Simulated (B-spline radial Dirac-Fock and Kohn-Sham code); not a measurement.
**Form factor and incoherent scattering function of No⁶¹⁺**

System: the No⁶¹⁺ ion, configuration [Kr] 4d5.

The run's input, task.json:

```json
{"items": [{
  "Z": 102,
  "q": 61,
  "cfg": [[1, 0, 2], [2, 0, 2], [2, 1, 6], [3, 0, 2], [3, 1, 6], [3, 2, 10], [4, 0, 2], [4, 1, 6], [4, 2, 5]],
  "A": 259,
  "rrms": 5.8989,
  "do": ["scatter"],
  "s": [0.0, 0.05, 0.1, 0.15, 0.2, 0.25, 0.3, 0.35, 0.4, 0.45, 0.5, 0.6, 0.7, 0.8, 0.9, 1.0, 1.1, 1.2, 1.4, 1.6, 1.8, 2.0, 2.5, 3.0, 3.5, 4.0, 5.0, 6.0],
  "pz": [0, 0.1, 0.2, 0.3, 0.4, 0.5, 0.6, 0.8, 1.0, 1.2, 1.4, 1.6, 1.8, 2.0, 2.5, 3.0, 4.0, 5.0, 7.0, 10.0, 15.0, 20.0, 30.0, 40.0, 60.0, 100.0],
  "hv_scatter": [1000, 2000, 8047.8, 20000, 30000, 50000, 100000, 1000000]
}]}
```

Command: `python xray_run.py task.json out`

Level of theory: Dirac-Fock densities; a radial atomic solver. f₀ is the Fourier transform of the spherical electron density, S the Waller-Hartree incoherent function, and s = sin θ/λ.

| s (Å⁻¹) | f₀ | S |
| --- | --- | --- |
| 0 | 41.000 | 0.000 |
| 0.05 | 40.975 | 0.022 |
| 0.1 | 40.899 | 0.090 |
| 0.15 | 40.773 | 0.201 |
| 0.2 | 40.597 | 0.355 |
| 0.25 | 40.374 | 0.550 |
| 0.3 | 40.104 | 0.785 |
| 0.35 | 39.788 | 1.057 |
| 0.4 | 39.429 | 1.364 |
| 0.45 | 39.029 | 1.703 |
| 0.5 | 38.590 | 2.071 |
| 0.6 | 37.605 | 2.881 |
| 0.7 | 36.496 | 3.771 |
| 0.8 | 35.287 | 4.716 |
| 0.9 | 34.003 | 5.694 |
| 1 | 32.667 | 6.686 |
| 1.1 | 31.304 | 7.678 |
| 1.2 | 29.934 | 8.656 |
| 1.4 | 27.253 | 10.546 |
| 1.6 | 24.749 | 12.326 |
| 1.8 | 22.501 | 13.990 |
| 2 | 20.542 | 15.545 |
| 2.5 | 16.830 | 18.961 |
| 3 | 14.302 | 21.720 |
| 3.5 | 12.335 | 23.933 |
| 4 | 10.615 | 25.778 |
| 5 | 7.821 | 28.802 |
| 6 | 6.078 | 31.179 |

f₀ starts at the number of electrons, 41, and has fallen to half at s ≈ 2.01 Å⁻¹. The sum of ⟨r²⟩ over the electrons is 1.377 bohr².

Values without a named source are computed, but for edge energies of neutral atoms, which are taken from tables.
